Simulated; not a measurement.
All-electron atom: the meitnerium ion Mt4+ in [Rn] 5f14 6d5.

All-electron calculation, Dirac Kohn-Sham, LDA (Slater exchange, Perdew-Wang correlation), spin-unpolarised, spherical densities, finite nucleus; open shells fill j = l - 1/2 first; Fermi nuclear charge, rms radius 6.02 fm (estimated from 0.836 A^(1/3) + 0.57 fm). Program: a radial shooting solver on a logarithmic mesh with Libxc functionals.

Energy parts (eV):
part                       energy
total                 -1195278.90
kinetic                1655261.30
electron-nucleus      -3259226.92
Hartree                 426165.92
exchange-correlation    -17479.21

Orbitals (lengths in bohr, moments of r in powers of bohr):
orbital  occ.  eigenvalue (eV)      <r>
1s1/2       2        -177699.8  0.01035
2s1/2       2        -35656.43  0.04248
2p1/2       2        -34712.85  0.03321
2p3/2       4        -25427.00  0.04606
3s1/2       2        -9504.016   0.1121
3p1/2       2        -9042.612   0.1039
3p3/2       4        -6812.191   0.1268
3d3/2       4        -6082.274   0.1082
3d5/2       6        -5687.578   0.1145
4s1/2       2        -2695.787   0.2408
4p1/2       2        -2471.756   0.2364
4p3/2       4        -1843.340   0.2788
4d3/2       4        -1491.746   0.2705
4d5/2       6        -1387.258   0.2819
4f5/2       6        -924.5641   0.2616
4f7/2       8        -894.1774   0.2669
5s1/2       2        -707.4433   0.4791
5p1/2       2        -608.8022   0.4880
5p3/2       4        -432.2600   0.5731
5d3/2       4        -288.0392   0.6107
5d5/2       6        -262.6735   0.6372
6s1/2       2        -154.4908    1.000
6p1/2       2        -120.5754    1.075
5f5/2       6         -95.3337   0.7663
5f7/2       8         -90.3913   0.7855
6p3/2       4         -86.3785    1.306
6d3/2       4         -47.7956    1.663
6d5/2       1         -44.8661    1.750

The highest occupied level is 6d5/2 at -44.866 eV. The electron density at the nucleus is 2.662e+07 e/bohr^3. Summed over all electrons, <r^2> = 48.22 bohr^2, which gives a Langevin (diamagnetic) susceptibility term of -38.2 x 10^-6 cm^3/mol.

Timing: the calculation behind this took 0.27 s of wall time on one thread (processor not recorded).
